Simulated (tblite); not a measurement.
A geometry optimisation, step by step.

Species: C5H12BN2 (doublet state).
Bonds: C1–C2, C2–C3, C3–B4, B4–N5, N5–C6, C6–C7, C7–N8, B4–N8. Hydrogens: H9, H10, H11 on C1; H12, H13 on C2; H14, H15 on C3; H16, H17 on C6; H18, H19 on C7; H20 on N8.

Computed with GFN2-xTB (tblite), gas phase: L-BFGS steps from a force-field or distance-geometry start until the largest atomic force falls under 0.01 eV/Å. 6 of its 114 geometries are shown.

Step 0: E = -648.1476 eV, largest atomic force 3.098 eV/Å
```
atom  x, y, z in Å  |  force x, y, z in eV/Å
C1      3.276    0.101   -0.286    0.556   0.356  -0.674
C2      1.923   -0.622   -0.389    1.603  -0.406   2.117
C3      0.903    0.447   -0.531   -1.181   0.533  -0.949
B4     -0.581   -0.061   -0.662   -3.090   0.192   0.125
N5     -1.665    0.808   -1.294    1.304  -0.533   1.953
C6     -2.734    0.812   -0.326    0.195   0.776  -1.786
C7     -2.712   -0.582    0.250   -1.090  -1.052   1.052
N8     -1.357   -1.091    0.151    1.299   2.077   0.392
H9      3.807    0.030   -1.252   -0.155   0.246   0.451
H10     3.105    1.173   -0.055    0.366  -0.703  -0.067
H11     3.921   -0.336    0.469    0.063   0.037   0.052
H12     1.988   -1.341   -1.206   -0.474   0.006   0.310
H13     1.810   -1.119    0.632   -0.258   0.032  -1.413
H14     1.151    1.020   -1.458   -0.184  -0.049   0.813
H15     0.927    1.131    0.363    0.072  -0.479  -0.905
H16    -2.620    1.608    0.454    0.256  -0.484  -0.443
H17    -3.663    1.055   -0.871    0.075  -0.033   0.220
H18    -3.438   -1.187   -0.353    0.573   0.105   0.448
H19    -3.048   -0.579    1.317    0.051  -0.223  -0.659
H20    -0.998   -1.256    1.104    0.019  -0.399  -1.037
```

Step 23: E = -649.4231 eV, largest atomic force 0.300 eV/Å
```
atom  x, y, z in Å  |  force x, y, z in eV/Å
C1      3.370    0.018   -0.282    0.165   0.076  -0.021
C2      1.958   -0.573   -0.330    0.171  -0.059   0.079
C3      0.926    0.519   -0.591   -0.149  -0.034   0.018
B4     -0.629    0.232   -0.412   -0.079  -0.138  -0.142
N5     -1.627    1.098   -0.952    0.076  -0.057   0.098
C6     -2.877    0.793   -0.383    0.099   0.104  -0.040
C7     -2.740   -0.555    0.343    0.112  -0.166   0.073
N8     -1.312   -0.777    0.336   -0.075   0.061  -0.074
H9      3.810    0.086   -1.273   -0.022  -0.072  -0.088
H10     3.356    1.030    0.117   -0.076  -0.020   0.117
H11     4.037   -0.569    0.349   -0.043  -0.093  -0.101
H12     1.912   -1.345   -1.097   -0.045  -0.015  -0.124
H13     1.760   -1.070    0.615   -0.145   0.010   0.263
H14     1.115    0.931   -1.583   -0.086   0.029  -0.052
H15     1.151    1.330    0.105   -0.056   0.129   0.042
H16    -3.096    1.609    0.320   -0.184  -0.002   0.063
H17    -3.693    0.765   -1.115    0.121   0.168  -0.092
H18    -3.281   -1.309   -0.239    0.068  -0.199   0.015
H19    -3.147   -0.566    1.360    0.042   0.046   0.044
H20    -0.997   -1.637    0.766    0.107   0.233  -0.078
```

Step 45: E = -649.5802 eV, largest atomic force 0.085 eV/Å
```
atom  x, y, z in Å  |  force x, y, z in eV/Å
C1      3.327   -0.085   -0.290   -0.024   0.002   0.002
C2      1.863   -0.514   -0.225    0.049   0.005   0.015
C3      0.932    0.635   -0.615    0.082  -0.012   0.013
B4     -0.609    0.395   -0.356    0.050   0.025  -0.003
N5     -1.633    1.326   -0.672   -0.009  -0.023  -0.040
C6     -2.882    0.764   -0.371   -0.053   0.009  -0.012
C7     -2.649   -0.592    0.340   -0.021  -0.008  -0.024
N8     -1.223   -0.739    0.238    0.020   0.025   0.006
H9      3.607    0.194   -1.305   -0.044  -0.046   0.008
H10     3.481    0.785    0.346    0.058  -0.058   0.023
H11     3.988   -0.885    0.042   -0.030   0.036  -0.015
H12     1.700   -1.369   -0.888   -0.004   0.027   0.027
H13     1.631   -0.834    0.795    0.046   0.001  -0.023
H14     1.099    0.888   -1.665   -0.015  -0.023   0.012
H15     1.241    1.523   -0.057   -0.050   0.017   0.012
H16    -3.478    1.464    0.227   -0.032  -0.003   0.032
H17    -3.429    0.622   -1.315   -0.078   0.004   0.006
H18    -3.173   -1.422   -0.147   -0.021  -0.021  -0.041
H19    -2.985   -0.555    1.385    0.053   0.017   0.006
H20    -0.815   -1.590    0.589    0.022   0.025  -0.005
```

Step 68: E = -649.5976 eV, largest atomic force 0.037 eV/Å
```
atom  x, y, z in Å  |  force x, y, z in eV/Å
C1      3.325   -0.115   -0.299   -0.005  -0.004   0.000
C2      1.850   -0.483   -0.178   -0.003   0.004   0.010
C3      0.937    0.669   -0.603    0.010   0.020   0.003
B4     -0.613    0.416   -0.403   -0.004  -0.004   0.011
N5     -1.667    1.298   -0.767   -0.002   0.004  -0.001
C6     -2.901    0.746   -0.387   -0.001   0.016   0.000
C7     -2.631   -0.609    0.315   -0.023   0.017  -0.017
N8     -1.201   -0.717    0.218   -0.011   0.000   0.011
H9      3.561    0.186   -1.318    0.001  -0.011  -0.004
H10     3.565    0.713    0.365   -0.004   0.007  -0.013
H11     3.960   -0.959   -0.034   -0.003  -0.007  -0.003
H12     1.643   -1.359   -0.798    0.001   0.008   0.002
H13     1.637   -0.750    0.860    0.002  -0.015   0.008
H14     1.146    0.920   -1.645   -0.014  -0.012  -0.010
H15     1.216    1.558   -0.031    0.004   0.016   0.008
H16    -3.432    1.449    0.270    0.009  -0.010  -0.015
H17    -3.537    0.627   -1.276    0.017  -0.011   0.031
H18    -3.138   -1.443   -0.187    0.013  -0.006  -0.005
H19    -2.960   -0.594    1.363    0.005  -0.012  -0.022
H20    -0.766   -1.543    0.592    0.009  -0.002   0.007
```

Step 90: E = -649.6009 eV, largest atomic force 0.017 eV/Å
```
atom  x, y, z in Å  |  force x, y, z in eV/Å
C1      3.320   -0.136   -0.323   -0.001  -0.005   0.001
C2      1.841   -0.466   -0.155   -0.007   0.004  -0.001
C3      0.941    0.696   -0.579   -0.009   0.001  -0.001
B4     -0.609    0.445   -0.369    0.000  -0.006  -0.007
N5     -1.671    1.307   -0.758    0.010   0.006   0.009
C6     -2.902    0.740   -0.389    0.010   0.003  -0.001
C7     -2.624   -0.626    0.287   -0.003  -0.007   0.004
N8     -1.190   -0.694    0.249   -0.004   0.003   0.000
H9      3.541    0.114   -1.359   -0.009   0.005   0.004
H10     3.591    0.714    0.300    0.006   0.001  -0.016
H11     3.941   -0.983   -0.036    0.003  -0.002   0.006
H12     1.599   -1.348   -0.752    0.003   0.000   0.001
H13     1.649   -0.711    0.893    0.010   0.004   0.003
H14     1.132    0.926   -1.630    0.008  -0.004   0.000
H15     1.240    1.591   -0.027   -0.009  -0.003   0.011
H16    -3.433    1.426    0.286   -0.003   0.010  -0.002
H17    -3.541    0.638   -1.277   -0.002  -0.007  -0.003
H18    -3.081   -1.456   -0.266   -0.005  -0.009  -0.013
H19    -3.002   -0.659    1.316   -0.001   0.003   0.015
H20    -0.747   -1.506    0.645    0.001   0.003  -0.009
```

Step 113: E = -649.6023 eV, largest atomic force 0.005 eV/Å
```
atom  x, y, z in Å  |  force x, y, z in eV/Å
C1      3.320   -0.144   -0.349    0.002   0.000  -0.001
C2      1.845   -0.455   -0.125    0.002   0.002  -0.001
C3      0.942    0.704   -0.549    0.002   0.003   0.001
B4     -0.609    0.448   -0.353    0.001   0.000  -0.003
N5     -1.666    1.320   -0.730   -0.001  -0.002   0.001
C6     -2.901    0.741   -0.393   -0.004   0.002   0.001
C7     -2.629   -0.631    0.272    0.000  -0.002   0.001
N8     -1.194   -0.702    0.237    0.002  -0.004   0.001
H9      3.511    0.054   -1.402   -0.001   0.000   0.000
H10     3.615    0.735    0.221   -0.003   0.002   0.002
H11     3.945   -0.980   -0.039    0.000  -0.002  -0.001
H12     1.578   -1.350   -0.693    0.001  -0.003   0.002
H13     1.684   -0.673    0.934    0.001   0.000  -0.001
H14     1.140    0.940   -1.597    0.000  -0.003  -0.001
H15     1.233    1.597    0.010    0.000   0.003   0.000
H16    -3.453    1.417    0.275    0.001   0.001  -0.001
H17    -3.518    0.641   -1.296    0.000   0.002   0.000
H18    -3.086   -1.457   -0.287    0.000   0.001  -0.002
H19    -3.008   -0.670    1.302   -0.001   0.001   0.000
H20    -0.754   -1.524    0.617    0.001  -0.001   0.000
```

Problem. Summarise the path.

Solution. The energy falls by 33.55 kcal/mol from step 0 to step 113; nine tenths of that is first reached at step 26. It falls at every step. The largest force goes from 3.098 to 0.005 eV/Å. Among the bonds B4–N8 changes most (a near tie, within 0.001 Å, with another), from 1.524 to 1.419 Å; the atoms move by 0.530 Å rms after alignment.

Problem. Follow the three bonds and two angles with the largest change from start to end.

Solution. 
```json
{"step": "0", "E above end (kcal/mol)": "33.55", "largest force (eV/Å)": "3.098", "B4–N8 (Å)": "1.524", "B4–N5 (Å)": "1.526", "C2–H13 (Å)": "1.142", "B4–N8–H20 (°)": "115.1", "C7–N8–H20 (°)": "108.6"}
{"step": "5", "E above end (kcal/mol)": "12.99", "largest force (eV/Å)": "0.472", "B4–N8 (Å)": "1.421", "B4–N5 (Å)": "1.426", "C2–H13 (Å)": "1.090", "B4–N8–H20 (°)": "124.5", "C7–N8–H20 (°)": "117.1"}
{"step": "10", "E above end (kcal/mol)": "9.55", "largest force (eV/Å)": "0.397", "B4–N8 (Å)": "1.417", "B4–N5 (Å)": "1.425", "C2–H13 (Å)": "1.098", "B4–N8–H20 (°)": "129.8", "C7–N8–H20 (°)": "118.4"}
{"step": "15", "E above end (kcal/mol)": "7.26", "largest force (eV/Å)": "0.300", "B4–N8 (Å)": "1.424", "B4–N5 (Å)": "1.430", "C2–H13 (Å)": "1.088", "B4–N8–H20 (°)": "129.3", "C7–N8–H20 (°)": "118.3"}
{"step": "20", "E above end (kcal/mol)": "5.21", "largest force (eV/Å)": "0.334", "B4–N8 (Å)": "1.424", "B4–N5 (Å)": "1.420", "C2–H13 (Å)": "1.099", "B4–N8–H20 (°)": "131.8", "C7–N8–H20 (°)": "115.4"}
{"step": "25", "E above end (kcal/mol)": "3.37", "largest force (eV/Å)": "0.342", "B4–N8 (Å)": "1.429", "B4–N5 (Å)": "1.430", "C2–H13 (Å)": "1.087", "B4–N8–H20 (°)": "131.1", "C7–N8–H20 (°)": "116.9"}
{"step": "29", "E above end (kcal/mol)": "2.21", "largest force (eV/Å)": "0.290", "B4–N8 (Å)": "1.417", "B4–N5 (Å)": "1.422", "C2–H13 (Å)": "1.097", "B4–N8–H20 (°)": "129.0", "C7–N8–H20 (°)": "117.5"}
{"step": "34", "E above end (kcal/mol)": "1.38", "largest force (eV/Å)": "0.190", "B4–N8 (Å)": "1.421", "B4–N5 (Å)": "1.428", "C2–H13 (Å)": "1.092", "B4–N8–H20 (°)": "130.2", "C7–N8–H20 (°)": "117.7"}
{"step": "39", "E above end (kcal/mol)": "0.95", "largest force (eV/Å)": "0.141", "B4–N8 (Å)": "1.420", "B4–N5 (Å)": "1.424", "C2–H13 (Å)": "1.091", "B4–N8–H20 (°)": "130.0", "C7–N8–H20 (°)": "117.4"}
{"step": "44", "E above end (kcal/mol)": "0.55", "largest force (eV/Å)": "0.123", "B4–N8 (Å)": "1.420", "B4–N5 (Å)": "1.420", "C2–H13 (Å)": "1.094", "B4–N8–H20 (°)": "130.2", "C7–N8–H20 (°)": "117.8"}
{"step": "49", "E above end (kcal/mol)": "0.39", "largest force (eV/Å)": "0.103", "B4–N8 (Å)": "1.420", "B4–N5 (Å)": "1.421", "C2–H13 (Å)": "1.092", "B4–N8–H20 (°)": "129.9", "C7–N8–H20 (°)": "117.8"}
{"step": "54", "E above end (kcal/mol)": "0.23", "largest force (eV/Å)": "0.065", "B4–N8 (Å)": "1.418", "B4–N5 (Å)": "1.421", "C2–H13 (Å)": "1.094", "B4–N8–H20 (°)": "129.7", "C7–N8–H20 (°)": "118.2"}
{"step": "59", "E above end (kcal/mol)": "0.17", "largest force (eV/Å)": "0.048", "B4–N8 (Å)": "1.418", "B4–N5 (Å)": "1.422", "C2–H13 (Å)": "1.093", "B4–N8–H20 (°)": "129.5", "C7–N8–H20 (°)": "118.0"}
{"step": "64", "E above end (kcal/mol)": "0.13", "largest force (eV/Å)": "0.036", "B4–N8 (Å)": "1.420", "B4–N5 (Å)": "1.422", "C2–H13 (Å)": "1.093", "B4–N8–H20 (°)": "129.4", "C7–N8–H20 (°)": "118.1"}
{"step": "69", "E above end (kcal/mol)": "0.11", "largest force (eV/Å)": "0.033", "B4–N8 (Å)": "1.419", "B4–N5 (Å)": "1.422", "C2–H13 (Å)": "1.093", "B4–N8–H20 (°)": "129.7", "C7–N8–H20 (°)": "117.9"}
{"step": "74", "E above end (kcal/mol)": "0.09", "largest force (eV/Å)": "0.032", "B4–N8 (Å)": "1.420", "B4–N5 (Å)": "1.422", "C2–H13 (Å)": "1.093", "B4–N8–H20 (°)": "129.8", "C7–N8–H20 (°)": "117.7"}
{"step": "79", "E above end (kcal/mol)": "0.07", "largest force (eV/Å)": "0.028", "B4–N8 (Å)": "1.419", "B4–N5 (Å)": "1.421", "C2–H13 (Å)": "1.093", "B4–N8–H20 (°)": "129.7", "C7–N8–H20 (°)": "117.9"}
{"step": "84", "E above end (kcal/mol)": "0.05", "largest force (eV/Å)": "0.028", "B4–N8 (Å)": "1.420", "B4–N5 (Å)": "1.421", "C2–H13 (Å)": "1.093", "B4–N8–H20 (°)": "129.5", "C7–N8–H20 (°)": "118.0"}
{"step": "88", "E above end (kcal/mol)": "0.04", "largest force (eV/Å)": "0.038", "B4–N8 (Å)": "1.420", "B4–N5 (Å)": "1.422", "C2–H13 (Å)": "1.093", "B4–N8–H20 (°)": "129.7", "C7–N8–H20 (°)": "117.9"}
{"step": "93", "E above end (kcal/mol)": "0.03", "largest force (eV/Å)": "0.014", "B4–N8 (Å)": "1.419", "B4–N5 (Å)": "1.421", "C2–H13 (Å)": "1.093", "B4–N8–H20 (°)": "129.6", "C7–N8–H20 (°)": "117.9"}
{"step": "98", "E above end (kcal/mol)": "0.02", "largest force (eV/Å)": "0.015", "B4–N8 (Å)": "1.419", "B4–N5 (Å)": "1.422", "C2–H13 (Å)": "1.093", "B4–N8–H20 (°)": "129.5", "C7–N8–H20 (°)": "118.0"}
{"step": "103", "E above end (kcal/mol)": "0.02", "largest force (eV/Å)": "0.025", "B4–N8 (Å)": "1.419", "B4–N5 (Å)": "1.422", "C2–H13 (Å)": "1.093", "B4–N8–H20 (°)": "129.5", "C7–N8–H20 (°)": "118.0"}
{"step": "108", "E above end (kcal/mol)": "0.01", "largest force (eV/Å)": "0.023", "B4–N8 (Å)": "1.420", "B4–N5 (Å)": "1.422", "C2–H13 (Å)": "1.093", "B4–N8–H20 (°)": "129.5", "C7–N8–H20 (°)": "117.9"}
{"step": "113", "E above end (kcal/mol)": "0.00", "largest force (eV/Å)": "0.005", "B4–N8 (Å)": "1.419", "B4–N5 (Å)": "1.422", "C2–H13 (Å)": "1.093", "B4–N8–H20 (°)": "129.6", "C7–N8–H20 (°)": "117.9"}
```

The cost below is that of the whole relaxation. Time: 0.82 s of wall time. Hardware: an Arm Neoverse V1 with one thread, shared host.
